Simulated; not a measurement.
U, configuration [Rn] 5f3 6d1 6f2 (not the ground configuration). Calculated with a radial shooting solver on a logarithmic mesh with Libxc functionals: Dirac Kohn-Sham, LDA (Slater exchange, Perdew-Zunger correlation), spin-unpolarised, spherical densities, point nucleus; open shells fill j = l - 1/2 first.

Normalised radial functions P(r) = r R(r) (large component), r in bohr:

```
   r/bohr * 5f5/2 (the largest magnitude, 0.88, reaches the edge; | marks zero)
0.0006515                             *
0.0009264                             *
 0.001317                             *
 0.001873                             *
 0.002642                             *
 0.003757                             *
 0.005342                             *
 0.007595                             *
   0.0108                             *
  0.01536                             *
  0.02184                             *
  0.03105                             *
   0.0438                             |*
  0.06227                             | *
  0.08855                             |   *
   0.1259                             |      *
    0.179                             |           *
   0.2546                             |            *
    0.362                             |      *
   0.5147                      *      |
    0.726        *                    |
    1.032  *                          |
    1.468      *                      |
    2.087              *              |
    2.968                     *       |
     4.22                          *  |
        6                            *|
    8.532                             *
    12.03                             *
    17.11                             *
    24.33                             *
     34.6                             *
```

5f5/2: eigenvalue -10.698 eV, 1 radial node at r = 0.435 bohr, <r> = 1.45 bohr, 90 % of the charge inside 2.35 bohr.

Time and hardware: the run behind this took 0.28 s of wall time on one thread (processor not recorded).
